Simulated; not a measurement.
A set of 12 reactions (ligand exchange), with CCSD(T)/CBS values in kJ/mol:

```csv
reaction,ΔE
`O[SiH2]C#C[SiH3]` + `NC=O` → `O=CN[SiH3]` + `C#C[SiH2]O`,-16.4
`N[SiH2][SiH](O)S` + NH₃ → `N[SiH2]N` + `O[SiH2]S`,-71.4
`B/C=C/O[SiH3]` + `C[Si](O)(O)Br` → `C[Si](O)(Br)O[SiH3]` + `B/C=C/O`,-33.7
`OC1([SiH3])[SiH2]S1` + HBr → `[SiH3]Br` + `OC1[SiH2]S1`,-90.9
`BBO` + `CN[SiH2]Cl` → `BN(C)[SiH2]Cl` + `BO`,-164.9
`[OH][Al]([OH])[O][SiH3]` + `[OH][Ga]([OH])[SH]` → `[OH][Ga]([SH])[O][SiH3]` + `[OH][Al]([OH])[OH]`,7.2
`C[SiH2]/C(Cl)=C\F` + `[AsH3]` → `C[SiH2][AsH2]` + `F/C=C/Cl`,-18.3
`C=C[SiH2][S][AlH2]` + `N=C=O` → `O=C=[N][AlH2]` + `C=C[SiH2]S`,-21.4
`C/C(Cl)=[CH]\[AlH2]` + `N[SiH2]S` → `N[SiH2][S][AlH2]` + `C=C(C)Cl`,-115.5
`OB([SiH3])OCF` + `N[SiH](N)O` → `N[SiH](N)O[SiH3]` + `OBOCF`,-135.8
`FC(I)[SiH2]Cl` + `C[NH][GeH2][Cl]` → `C[N]([SiH2]Cl)[GeH2][Cl]` + `FCI`,-81.9
`O[SiH2][SiH2]Br` + `C=N` → `C=N[SiH2]Br` + `O[SiH3]`,-41.4
```

Calculated with an electronic-structure code (gas phase, PBE0-D4/def2-TZVP geometries, no zero-point term in ΔE). CBS: MP2 limit from def2 TZ/QZ plus the TZ coupled-cluster correction, frozen cores. This one scheme is used for every species. Double bonds are as drawn, so ΔE can hold a change between cis and trans. DFT in def2-TZVPP. B3LYP here is the variant with VWN-RPA as its local correlation; programs differ in this. Elements past krypton have def2 core potentials. For As, Br, Ga, Ge, I outer-core shells are correlated without core-valence functions, which leaves a few kJ/mol of doubt a bond. Scalar relativity is left out up to krypton. One conformer a species, not always the lowest.

Problem. Give the mean, mean absolute and largest difference (level minus CCSD(T)/CBS, kJ/mol) for: PBE-D4, PBE0-D4, ωB97X-V, ωB97M-V, r2SCAN, PBE0, B3LYP, SCS-MP2/def2-TZVPP, CCSD(T)/def2-TZVPP, HF/def2-QZVPP, MP2/def2-QZVPP, HF/CBS(def2), MP2/CBS(def2), CCSD/CBS(def2). (Estimate.)

Solution. The calculation gave: 
| level | mean | mean absolute | largest |
| --- | --- | --- | --- |
| PBE-D4 | 9.2 | 9.9 | 22.5 |
| PBE0-D4 | 5.1 | 6.1 | 14.5 |
| ωB97X-V | 1.2 | 2.3 | 6.9 |
| ωB97M-V | -0.3 | 1.5 | -3.8 |
| r2SCAN | 2.5 | 3.1 | 7.7 |
| PBE0 | 4.4 | 6.7 | 13.6 |
| B3LYP | 0.1 | 5.6 | -13.7 |
| SCS-MP2/def2-TZVPP | -4.0 | 5.1 | -12.2 |
| CCSD(T)/def2-TZVPP | -0.2 | 1.7 | -4.0 |
| HF/def2-QZVPP | -10.9 | 14.0 | -31.8 |
| MP2/def2-QZVPP | -3.3 | 3.7 | -11.3 |
| HF/CBS(def2) | -11.0 | 14.0 | -32.2 |
| MP2/CBS(def2) | -2.9 | 3.5 | -10.5 |
| CCSD/CBS(def2) | -1.6 | 2.4 | -5.2 |

The largest T1 diagnostic in the set is 0.018, for `N=C=O` (customary mark 0.02).

CCSD(T)/CBS is a level of theory with its own doubt, and the functionals carry their triple-zeta basis error, so these figures describe this set and don't rank the functionals.

Wall-clock times of runs on species here (2 to 13 atoms): PBE-D4/def2-TZVPP single point (48 runs), 0.35 to 17 s each on 2 to 4 threads, plus one NVIDIA H100 GPU for 4 of the runs; wB97X-V/def2-TZVPP single point (48 runs), 0.75 to 19 s each on 2 to 4 threads, plus one NVIDIA H100 GPU for 4 of the runs; PBE0-D4/def2-TZVP relaxation (48 runs), 1.4 s to 3.4 min each on 2 to 4 threads, plus one NVIDIA H100 GPU for 6 of the runs; PBE0-D4/def2-TZVP vibrational analysis (35 runs), 3.5 s to 3.6 min each on 2 to 4 threads, plus one NVIDIA H100 GPU for one of the runs. They ran on various AMD EPYC, Arm Neoverse and Intel Xeon processors (where recorded). Some hosts and some GPUs were shared, so the times are rough. The program was a development build.
